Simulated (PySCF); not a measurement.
Compound: C5H6Cl2O2 (charge +1 and doublet state).
Cartesian coordinates in Å at the GFN2-xTB level; atoms count from 1:
```xyz
15
C5H6Cl2O2 angstrom
C     -0.8897   -1.2075    1.0171
C     -0.5226    0.2687    0.7768
C     -0.0368    0.5445   -0.5814
O      1.0772   -0.0353   -1.0648
C      2.1330   -0.4017   -0.2745
O      2.1641   -0.3549    0.9068
C     -0.6813    1.4017   -1.4807
Cl    -2.1515    2.1399   -1.1118
Cl    -0.0260    1.6857   -3.0142
H     -1.1745   -1.3342    2.0568
H     -0.0643   -1.8814    0.8070
H     -1.7323   -1.4775    0.3847
H     -1.3583    0.9179    1.0300
H      0.3174    0.4682    1.4688
H      2.9413   -0.7260   -0.9427
```

The hyperfine couplings belong to this conformer and change with its torsions.

The species is `CC[C+](OC=O)[C](Cl)Cl` [radical] (charge +1).

Computed, not measured: UKS B3LYP, pcH-1 on C Cl H O, non-relativistic, mean-field spin-orbit, GIAO in PySCF 2.14.0. Geometry: GFN2-xTB, one conformer, isolated ion. Couplings are sensitive to structure, and on GFN2-xTB geometries they can be far from those on DFT ones, by a factor of two or more for some ions and for spin on atoms past the first row. Stability of the SCF solution: not tested.

Question: The isotropic 13C couplings are +25.1, +15.5, +12.1, -11.4, -4.3 MHz. Assign them to C1; C2; C3; C5; C7.

Answer: 
| site | a_iso (MHz) | ρ(0) (bohr⁻³) | position | distance from C7 (Å) | spin population | largest \|T\| (MHz) |
| --- | --- | --- | --- | --- | --- | --- |
| C1 | +15.5 | +0.0138 | 2 bonds from C3 | 3.62 | +0.03 | 7.7 |
| C2 | -11.4 | -0.0101 | 1 bond from C3 | 2.53 | -0.01 | 6.3 |
| C3 | +12.1 | +0.0110 | a main spin site | 1.40 | +0.28 | 50.7 |
| C5 | -4.3 | -0.0038 | 2 bonds from C3 | 3.55 | -0.02 | 3.5 |
| C7 | +25.1 | +0.0217 | largest spin population | 0.00 | +0.29 | 65.0 |

Question: The isotropic 17O couplings are -8.9, -4.0 MHz. Assign them to O4; O6.

Answer: 
| site | a_iso (MHz) | ρ(0) (bohr⁻³) | position | distance from C7 (Å) | spin population | largest \|T\| (MHz) |
| --- | --- | --- | --- | --- | --- | --- |
| O4 | -8.9 | +0.0148 | 1 bond from C3 | 2.31 | +0.07 | 32.1 |
| O6 | -4.0 | +0.0066 | 3 bonds from C3 | 4.11 | +0.05 | 18.9 |

Question: The isotropic 1H couplings, averaged over equivalent nuclei, are +38.6, +7.3, +1.0 MHz. Assign them to H10/H11/H12; H13/H14; H15.

Answer: 
```json
{"site": "H10/H11/H12", "a_iso (MHz)": "+1.0", "ρ(0) (bohr⁻³)": "+0.0002", "position": "3 bonds from C3", "distance from C7 (Å)": "4.05", "bound to": "C1", "spin population there": "+0.03", "largest |T| (MHz)": "3.1"}
{"site": "H13/H14", "a_iso (MHz)": "+38.6", "ρ(0) (bohr⁻³)": "+0.0086", "position": "2 bonds from C3", "distance from C7 (Å)": "2.95", "bound to": "C2", "spin population there": "-0.01", "largest |T| (MHz)": "5.3"}
{"site": "H15", "a_iso (MHz)": "+7.3", "ρ(0) (bohr⁻³)": "+0.0016", "position": "3 bonds from C3", "distance from C7 (Å)": "4.24", "bound to": "C5", "spin population there": "-0.02", "largest |T| (MHz)": "3.2"}
```

ρ(0) is the spin density at the nucleus and T the dipolar tensor; a_iso includes a spin–orbit part; entries for several nuclei are means. The largest Mulliken spin populations are on C7 (+0.29), C3 (+0.28), Cl9 (+0.14) and Cl8 (+0.13). Main spin sites, with 60 % or more of the largest population: C3, C7; positions count bonds from the nearest.

Nuclei that the bonding pattern makes equivalent are averaged, as if the motion that swaps them (rotation, inversion, ring flip) were fast. Cl8 and Cl9 aren't averaged: C7 is flat or nearly so (angle sum 360°), and its turn about the short C7–C3 bond (1.40 Å) is taken as slow. The three 1H nuclei of mean +1.0 MHz run from -2.4 to 3.6 MHz in the frozen geometry. The 1H value of +38.6 MHz is a mean of couplings from -1.4 to 78.6 MHz in this one geometry, not an average over conformers.

The SMILES `CC[C+](OC=O)[C](Cl)Cl` draws the unpaired electron on C7, whose computed spin population is only +0.29.

Run time: the PySCF run behind this (15 atoms in its input) took 2.4 min of wall time on one thread of Arm Neoverse V1, with a peak memory of 1.1 GiB. The host was shared with other jobs.
